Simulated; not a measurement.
Values are calculated unless marked as measured or tabulated.
Species: Pa. Configuration: [Rn] 5f2 6d1 7s2. Level of theory: scalar-relativistic Kohn-Sham, PBEsol, spin-polarised, spherical densities, finite nucleus; open shells are filled with parallel spins first (spin-orbit coupling, left out, can overturn this in heavy ions); Fermi nuclear charge, rms radius 5.6995 fm (a radial shooting solver on a logarithmic mesh with Libxc functionals).

Radial electron density D(r) = 4 pi r^2 rho(r):

| r (bohr) | D(r) (e/bohr) | spin D(r) |
|---|---|---|
| 0.0007585 | 14.34 | 0.00000290 |
| 0.0008901 | 17.81 | 0.00000355 |
| 0.001045 | 22.02 | 0.00000429 |
| 0.001226 | 27.08 | 0.00000513 |
| 0.001438 | 33.10 | 0.00000603 |
| 0.001702 | 40.55 | 0.00000697 |
| 0.001997 | 48.78 | 0.00000772 |
| 0.002343 | 58.13 | 0.00000811 |
| 0.00275 | 68.49 | 0.00000778 |
| 0.003227 | 79.65 | 0.00000613 |
| 0.003787 | 91.22 | 0.00000223 |
| 0.004444 | 102.7 | -0.00000532 |
| 0.005215 | 113.2 | -0.0000186 |
| 0.00612 | 122.0 | -0.0000405 |
| 0.007182 | 128.1 | -0.0000750 |
| 0.008428 | 130.9 | -0.000127 |
| 0.00989 | 130.0 | -0.000203 |
| 0.0117 | 125.8 | -0.000313 |
| 0.01373 | 120.3 | -0.000450 |
| 0.01611 | 116.0 | -0.000611 |
| 0.01891 | 115.8 | -0.000774 |
| 0.02219 | 122.3 | -0.000887 |
| 0.02604 | 135.9 | -0.000862 |
| 0.03056 | 153.8 | -0.000561 |
| 0.03586 | 170.3 | 0.000192 |
| 0.04208 | 178.1 | 0.00160 |
| 0.04938 | 173.4 | 0.00384 |
| 0.05795 | 158.9 | 0.00718 |
| 0.068 | 144.5 | 0.0121 |
| 0.0798 | 141.5 | 0.0200 |
| 0.0944 | 153.8 | 0.0346 |
| 0.1108 | 168.5 | 0.0598 |
| 0.13 | 168.1 | 0.102 |
| 0.1526 | 146.3 | 0.165 |
| 0.179 | 117.2 | 0.240 |
| 0.2101 | 103.5 | 0.307 |
| 0.2465 | 111.2 | 0.330 |
| 0.2893 | 122.0 | 0.278 |
| 0.3395 | 114.2 | 0.158 |
| 0.3984 | 87.08 | 0.0324 |
| 0.4676 | 58.75 | 0.000142 |
| 0.5487 | 43.30 | 0.145 |
| 0.6439 | 38.50 | 0.471 |
| 0.7617 | 34.25 | 0.902 |
| 0.8939 | 26.76 | 1.24 |
| 1.049 | 18.81 | 1.41 |
| 1.231 | 13.43 | 1.41 |
| 1.445 | 10.39 | 1.29 |
| 1.695 | 8.079 | 1.12 |
| 1.989 | 5.742 | 0.943 |
| 2.334 | 3.676 | 0.768 |
| 2.74 | 2.268 | 0.597 |
| 3.215 | 1.484 | 0.435 |
| 3.773 | 1.043 | 0.287 |
| 4.427 | 0.7150 | 0.164 |
| 5.237 | 0.4170 | 0.0742 |
| 6.146 | 0.2037 | 0.0274 |
| 7.212 | 0.07998 | 0.00769 |
| 8.464 | 0.02491 | 0.00159 |
| 9.932 | 0.005945 | 0.000240 |
| 11.66 | 0.001045 | 0.0000323 |
| 13.68 | 0.0001313 | 0.00000590 |

D(r) has 4 maxima, at r = 0.00877, 0.0431, 0.120, 0.296 bohr, and minima at 0.0176, 0.0761, 0.212 bohr, inside which lie 1.84, 10.87, 30.04 electrons.

Cost: the run behind this took 0.26 s of wall time on one thread (processor not recorded).
